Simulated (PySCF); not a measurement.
BeFCl, SMILES [F][Be][Cl]. Heavy atoms are numbered as in [Be:1]([F:2])[Cl:3].

Geometry optimised at PBE-D3(BJ)/def2-TZVP.

Method: PBE/def2-TZVPD in PySCF.

Mulliken values depend strongly on the basis, most of all with diffuse functions as here. Atomic charges (e), one atom of each kind:

| atom | meta-Löwdin | Mulliken | IAO |
|---|---|---|---|
| Be1 | ? | 0.10 | 1.61 |
| F2 | ? | -0.04 | -0.86 |
| Cl3 | ? | -0.07 | -0.74 |

Some entries are withheld; supply them. (Estimate from the structure and the level; the computed values follow.)


- Be1, meta-Löwdin: 1.45
- F2, meta-Löwdin: -0.79
- Cl3, meta-Löwdin: -0.66
